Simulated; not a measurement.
A set of 12 reactions (substitution), with CCSD(T)/CBS values in kJ/mol:

```
                                                                               reaction     ΔE
                                                   `N=C(Br)CO` + H₂S → `N=C(S)CO` + HBr    1.4
                                `C[SiH2][Se][Se]C` + `NBS` → `CNBS` + `C[Se][Se][SiH3]`   81.4
                                            `C=C(S)C[SeH]` + NH₃ → `C=C(N)S` + `C[SeH]`   25.8
                    `CC[O][In]([F])[F]` + `N=C(O)Cl` → `COC(=N)Cl` + `C[O][In]([F])[F]`   82.1
                                           `F[CH2][InH][I]` + NH₃ → `NCF` + `[InH2][I]`    0.7
                                                    `CCCOC` + `CCCO` → `CCCOCC` + `COC`   43.9
                       `CCS[Si](O)(O)O` + `[SH][SnH3]` → `CC[S][SnH3]` + `O[Si](O)(O)S`    2.8
                                  `[SiH3]O[CH2][ZnH]` + H–F → `F[CH2][ZnH]` + `O[SiH3]`    6.1
                          `C[Se]C(O)F` + `C[O][Ge][OH]` → `C[O][Ge][O]C` + `OC(F)[SeH]`   51.1
`[CH3][InH][CH3]` + `[O]=[W](=[O])([OH])[F]` → `C[O][W](=[O])(=[O])[F]` + `[CH3][InH2]`   70.5
                `C[SiH2][SiH](O)F` + `OC(=S)[TeH]` → `COC(=S)[TeH]` + `O[SiH](F)[SiH3]`   77.4
                                                `CNB(S)C=O` + `OCS` → `O=COCS` + `CNBS`  -35.7
```

Program: an electronic-structure code. Geometries: PBE0-D4/def2-TZVP. ΔE: electronic, gas phase. CBS: MP2 limit from def2 TZ/QZ plus the TZ coupled-cluster correction, frozen cores. This one scheme is used for every species. DFT in def2-TZVPP. B3LYP here is the variant with VWN-RPA as its local correlation; programs differ in this. def2 core potentials past Kr. For Br, Ge, I, In, Se, Sn, Te, W outer-core shells are correlated without core-valence functions, which leaves a few kJ/mol of doubt a bond. Scalar relativity is left out up to krypton. Each species was taken in one conformer, which may not be the lowest.

Task: Give the mean, mean absolute and largest difference (level minus CCSD(T)/CBS, kJ/mol) for: PBE-D4, r2SCAN-D4, B3LYP-D4, ωB97X-V, ωB97M-V, B2PLYP, r2SCAN, PBE0, CCSD/def2-TZVPP, CCSD(T)/def2-TZVPP, HF/def2-QZVPP, SCS-MP2/def2-QZVPP, MP2/CBS(def2), CCSD/CBS(def2). (Estimate.)

Result: The calculation gave: 
| level | mean | mean absolute | largest |
| --- | --- | --- | --- |
| PBE-D4 | -4.4 | 4.9 | -11.0 |
| r2SCAN-D4 | -4.7 | 5.8 | -14.2 |
| B3LYP-D4 | -6.2 | 6.8 | -14.4 |
| ωB97X-V | -6.8 | 7.3 | -13.8 |
| ωB97M-V | -3.8 | 4.8 | -11.0 |
| B2PLYP | -5.5 | 6.2 | -12.9 |
| r2SCAN | -5.2 | 6.0 | -16.0 |
| PBE0 | -5.3 | 6.0 | -17.2 |
| CCSD/def2-TZVPP | -3.1 | 3.6 | -6.9 |
| CCSD(T)/def2-TZVPP | -2.4 | 2.8 | -5.6 |
| HF/def2-QZVPP | -13.2 | 13.9 | -25.3 |
| SCS-MP2/def2-QZVPP | -1.0 | 1.5 | -3.8 |
| MP2/CBS(def2) | 3.9 | 4.2 | 8.6 |
| CCSD/CBS(def2) | -0.7 | 1.1 | -3.2 |

The largest T1 diagnostic in the set is 0.023, for `[O]=[W](=[O])([OH])[F]` (customary mark 0.02).

CCSD(T)/CBS is a level of theory with its own doubt, and the functionals carry their triple-zeta basis error, so these figures describe this set and don't rank the functionals.

Wall times of runs on species here (2 to 18 atoms): PBE-D4/def2-TZVPP single point (46 runs), 0.2 to 9 s each on 2 to 4 threads, plus one NVIDIA H100 GPU for 3 of the runs; B3LYP-D4/def2-TZVPP single point (46 runs), 0.25 to 14 s each on 2 to 4 threads, plus one NVIDIA H100 GPU for 3 of the runs; wB97X-V/def2-TZVPP single point (46 runs), 0.4 to 28 s each on 2 to 4 threads, plus one NVIDIA H100 GPU for 3 of the runs; wB97M-V/def2-TZVPP single point (46 runs), 0.55 to 36 s each on 2 to 4 threads, plus one NVIDIA H100 GPU for 3 of the runs; PBE0-D4/def2-TZVP relaxation (46 runs), 0.6 s to 7.6 min each on 2 to 4 threads, plus one NVIDIA H100 GPU for 3 of the runs; PBE0-D4/def2-TZVP vibrational analysis (37 runs), 1.2 s to 5.5 min each on 2 to 4 threads, plus one NVIDIA H100 GPU for one of the runs. They ran on various AMD EPYC, Arm Neoverse and Intel Xeon processors (where recorded). Some hosts and some GPUs were shared, so the times are rough. The program was a development build.
